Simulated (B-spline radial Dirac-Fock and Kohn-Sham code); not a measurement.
**Form factor and incoherent scattering function of Sc¹⁰⁺**

System: the Sc¹⁰⁺ ion in the configuration [Ne] 3s1.

Method: relativistic Hartree-Fock (Dirac-Fock) wave functions, averaged over the configuration. Computed with an atomic code on a B-spline grid. f₀ is the Fourier transform of the spherical electron density, S the Waller-Hartree incoherent function, and s = sin θ/λ.

```
s (Å⁻¹)      f₀       S
      0  11.000   0.000
   0.04  10.978   0.035
   0.05  10.965   0.054
   0.06  10.950   0.078
   0.08  10.911   0.136
   0.11  10.834   0.251
   0.13  10.770   0.344
   0.17  10.615   0.561
   0.22  10.376   0.872
   0.28  10.036   1.274
   0.36   9.524   1.812
   0.46   8.838   2.454
   0.59   7.947   3.262
   0.75   6.909   4.253
   0.97   5.608   5.537
   1.24   4.239   6.834
   1.58   2.962   7.992
   2.02   2.006   8.883
   2.59   1.465   9.511
   3.31   1.182   9.997
   4.23   0.946  10.412
   5.42   0.685  10.721
   6.93   0.436  10.894
```

f₀ starts at the number of electrons, 11, and has fallen to half at s ≈ 0.99 Å⁻¹. The sum of ⟨r²⟩ over the electrons is 1.899 bohr².
